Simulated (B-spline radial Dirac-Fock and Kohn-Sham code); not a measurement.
**Electron momentum distribution of Rn⁸²⁺: Compton profiles**

System: radon as Rn⁸²⁺ in the configuration 1s2 2s2.

Method: the impulse approximation on Dirac-Fock orbitals of the configuration average with a finite nucleus. Computed with a radial B-spline solver. pz is in atomic units of momentum; subshell profiles are per electron, for a selection of subshells; open shells are spread over both j values by their weights.

| pz | J total | J 1s1/2 | J 2s1/2 |
| --- | --- | --- | --- |
| 7 | 0.06379 | 0.00806 | 0.0238 |
| 10 | 0.05638 | 0.00793 | 0.0203 |
| 15 | 0.04272 | 0.00762 | 0.0137 |
| 20 | 0.03078 | 0.00722 | 0.00817 |
| 30 | 0.01698 | 0.00624 | 0.00225 |
| 40 | 0.01205 | 0.00516 | 0.000864 |
| 60 | 0.007922 | 0.00324 | 0.000723 |
| 100 | 0.002908 | 0.00115 | 0.000306 |

Question: What is the peak value J(0), and which subshell contributes most to it?

Answer: J(0) = 0.07224. The 2s1/2 subshell gives the largest part, 77 %.

Mean momentum ⟨p⟩ by subshell (a.u.): 1s1/2 98.7, 2s1/2 36.8.
